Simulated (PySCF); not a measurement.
silylphosphine (H5PSi), singlet, at a GFN2-xTB geometry. Base run: PBE/6-31G in PySCF.

Here is a job for PySCF.
```python
from pyscf import gto, scf, dft

mol = gto.Mole()
mol.atom = '''
    Si   -1.058468    0.091799    0.221558
    P     1.099533   -0.072406   -0.339917
    H    -1.783741   -0.885060   -0.589350
    H    -1.478363    1.454937   -0.099984
    H    -1.306348   -0.172699    1.640990
    H     1.320502   -1.267441    0.319932
    H     1.573497    0.671163    0.725354
'''
mol.basis = '6-31g'
mol.charge = 0
mol.spin = 0
mol.verbose = 4
mol.build()

mf = dft.RKS(mol)
mf.xc = 'pbe'
mf.kernel()
```

Variants of this job, named by their change:

| change | ΔE vs base (eV) | <S^2> | SCF cycles | dipole (D) | outcome |
|---|---|---|---|---|---|
| base | 0.00 | 0.000 | 8 | 1.49 | converged |
| charge = 1; multiplicity = 2 | 9.55 | 0.752 | 10 | - | converged |
| charge = 0; multiplicity = 3 | 5.87 | 2.003 | 11 | 2.86 | converged |
| charge = 1; multiplicity = 2; reference = restricted open-shell | 9.56 | 0.750 | 12 | - | converged |
| charge = 1; multiplicity = 4 | 16.99 | 3.753 | 12 | - | converged |
| charge = 0; multiplicity = 3; reference = restricted open-shell | 5.89 | 2.000 | 24 | 2.85 | converged |
| charge = 2; multiplicity = 1 | - | - | 50 | - | not converged |
| charge = 0; multiplicity = 5 | 13.30 | 6.001 | 10 | 0.27 | converged |
| charge = -1; multiplicity = 2; reference = restricted open-shell | 2.13 | 0.750 | 9 | - | converged |
| reference = unrestricted | 0.00 | 0.000 | 8 | 1.49 | converged |
| charge = -1; multiplicity = 2 | 2.13 | 0.751 | 9 | - | converged |

Open shells are given as the SCF converged; they aren't shown to be the lowest states, and a large step between rows can be another state.

All states are at the same geometry, so the differences are vertical. Another spin state of an ion may lie lower. Anions depend strongly on diffuse functions, and one that lies above the neutral species isn't bound at this level. A row whose <S^2> is well above S(S+1) is a mixture of spin states.
